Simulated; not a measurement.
One change: `CB(C)[SiH3]` becomes `CBB(C)[SiH3]`.

PBE0-D4/def2-TZVP geometries, multiplicity 1. Each molecule was computed in one conformer, which needn't be the lowest.

```
                                      property  `CB(C)[SiH3]`
       HOMO–LUMO gap (ωB97M-V/def2-TZVPP) / eV          10.39
           HOMO–LUMO gap (PBE/def2-TZVPP) / eV           4.12
             LUMO energy (PBE/def2-TZVPP) / eV          -2.28
            HOMO energy (PBE0/def2-TZVPP) / eV          -7.59
            LUMO energy (PBE0/def2-TZVPP) / eV          -1.31
size of the dipole moment (PBE/def2-TZVPP) / D           1.40
```

(1) Give the same properties after the change, and the shifts. (An estimate is asked.)

Answers

(1) The calculation gave: 
```csv
property,`CBB(C)[SiH3]`,shift
HOMO–LUMO gap (ωB97M-V/def2-TZVPP) / eV,9.60,-0.79
HOMO–LUMO gap (PBE/def2-TZVPP) / eV,3.42,-0.70
LUMO energy (PBE/def2-TZVPP) / eV,-2.47,-0.19
HOMO energy (PBE0/def2-TZVPP) / eV,-7.06,0.53
LUMO energy (PBE0/def2-TZVPP) / eV,-1.54,-0.23
size of the dipole moment (PBE/def2-TZVPP) / D,1.24,-0.16
```

With PBE0 the HOMO rises by 0.53 eV and the LUMO falls by 0.23 eV, so the gap narrows by about 0.76 eV. PBE moves the HOMO by 0.51 eV and ωB97M-V by 0.53 eV. Dipoles are sizes alone; their direction can turn.

Positive LUMOs are unbound, so they and the gaps depend on the basis.

Wall-clock times of runs on species here (13 to 15 atoms): PBE0-D4/def2-TZVPP single point (2 runs), 2.2 to 3.9 s each; B97M-V/def2-TZVPP single point, 7 s; wB97M-V/def2-TZVPP single point (2 runs), 9 to 16 s each; PBE0-D4/def2-TZVP relaxation (2 runs), 44 to 78 s each; PBE0-D4/def2-TZVP vibrational analysis, 1.8 min. They ran on 4 threads of Arm Neoverse V2. The hosts were shared with other jobs. The program was a development build.
